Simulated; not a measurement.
PBE against PBE0 for OsH4. Each level is taken at its own relaxed geometries (where no basis is named, def2-TZVP with def2 ECPs; DFT functionals carry a dispersion term only where D3 is named).

The structure compared is the lowest at PBE0 among those that both levels reach and that pass the checks made (modes over 15 cm⁻¹, clear bonding, no singlet with degenerate open orbitals and, where defined, T1 under 0.022 for singlets or 0.03 for open shells and <S²> within 0.1 of the pure value). Its geometry at PBE:

```xyz
5

Os     0.0000     0.0000     0.0000
H     -0.0227     0.0134     1.5937
H      1.5102    -0.0027    -0.5099
H     -0.7452     1.2960    -0.5529
H     -0.7424    -1.3068    -0.5309
```
Charge 0, spin multiplicity 1.

| quantity | PBE | r2SCAN | B3LYP (VWN5) | PBE0 |
|---|---|---|---|---|
| triplet above singlet (kcal/mol) | 28.1 | 25.6 | 27.2 | (withheld) |
| quintet above singlet (kcal/mol) | 52.1 | 43.7 | 50.9 | (withheld) |
| mean Os–H bond of the singlet (Å) | 1.594 | 1.585 | 1.595 | (withheld) |
| highest mode of the singlet (cm⁻¹) | 2243 | 2302 | 2261 | (withheld) |
| harmonic zero-point energy of the singlet (kcal/mol) | 18.61 | 19.21 | 18.71 | (withheld) |

Question: Estimate the withheld PBE0 values from the levels shown.

Answer: 
- triplet above singlet (kcal/mol), PBE0: 25.3
- quintet above singlet (kcal/mol), PBE0: 45.3
- mean Os–H bond of the singlet (Å), PBE0: 1.585
- highest mode of the singlet (cm⁻¹), PBE0: 2308
- harmonic zero-point energy of the singlet (kcal/mol), PBE0: 19.14

PBE − PBE0: triplet above singlet (kcal/mol) +2.7; quintet above singlet (kcal/mol) +6.9; mean Os–H bond of the singlet (Å) +0.009; highest mode of the singlet (cm⁻¹) -65; harmonic zero-point energy of the singlet (kcal/mol) -0.53.

Energy differences are electronic, without zero-point terms. Open shells are unrestricted. Singlets are unrestricted at PBE, r2SCAN, B3LYP (VWN5), PBE0. Only some starts were tried; other isomers or loose complexes may lie lower. Modes are matched by rank, not by symmetry. The multiplicity alone is fixed; the levels may sit in different spatial states. CCSD(T) was run as well, but none of its ends passes the checks.

PBE0 is itself an approximate functional, so these are differences between two approximations. Differences are taken before rounding.
Like structures have the same bonds, angles within 12° and torsions within 30°; open shells and d-metal species must also agree within 0.045 Å and 12 % in the top mode, and such a diatomic may not be both longer by over 0.015 Å and stiffer by over 3 % at one level, to screen out the grossest mismatches of electronic state.
Spin–orbit coupling is left out, which matters for heavy atoms.
Bonds are judged by distance (1.2 times the sum of covalent radii, 1.32 for bridging hydrogen, 1.5 where pieces are held stiffly; atoms across a flat four-ring of two O, N, S or halogen bridges, and doubly bridged s-block atoms, are not joined).
